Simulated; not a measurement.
Molecule: sum formula NH₄Cl, net charge 0, singlet state. 
Coordinates optimised at B3LYP-D3(BJ)/def2-TZVP:
```
N
H 1 1.0138
H 1 1.0138 2 108.24
H 1 1.0138 2 108.24 3 -117.11
H 1 1.7322 2 110.67 4 -121.45
Cl 5 1.3422 2 155.59 1 180.00
```
Charge 0, spin multiplicity 1.

Wanted: vertical ionisation energy (to the doublet state of charge +1; each state is the SCF solution reached for its spin; the molecule has degenerate orbitals, so one determinant may break the symmetry), in eV. Cores are frozen in the correlated levels unless marked. UHF or UKS for open shells. Spin-orbit coupling is left out. Non-relativistic. Basis-set limits of correlation are two-point, X^-3; Hartree-Fock from the larger set. The bracket is a focal-point correction in the basis named.

```
level                                                                      program  vertical ionisation energy (eV)
-------------------------------------------------------------------------  -------  -------------------------------
r2SCAN/def2-TZVPD                                                          unnamed                              [?]
PBE0/def2-TZVPD                                                            unnamed                              [?]
wB97X-V/def2-TZVPD                                                         unnamed                            11.16
B2PLYP/def2-TZVPD                                                          unnamed                              [?]
SCS-MP2/aug-cc-pV(D+d)Z                                                    unnamed                            11.00
SCS-MP2/def2-SVPD                                                          unnamed                            10.99
CCSD/aug-cc-pV(D+d)Z                                                       unnamed                            10.94
CCSD/aug-cc-pV(T+d)Z                                                       unnamed                              [?]
CCSD/def2-TZVPPD                                                           unnamed                            11.01
RI-MP2/CBS(aug-cc-pV(T+d)Z,aug-cc-pV(Q+d)Z)+[CCSD(T)-MP2]/aug-cc-pV(T+d)Z  unnamed                            11.27
```

### Question
Complete the blanks.

### Answer

- r2SCAN/def2-TZVPD, vertical ionisation energy (eV): 10.72
- PBE0/def2-TZVPD, vertical ionisation energy (eV): 10.89
- B2PLYP/def2-TZVPD, vertical ionisation energy (eV): 11.09
- CCSD/aug-cc-pV(T+d)Z, vertical ionisation energy (eV): 11.05
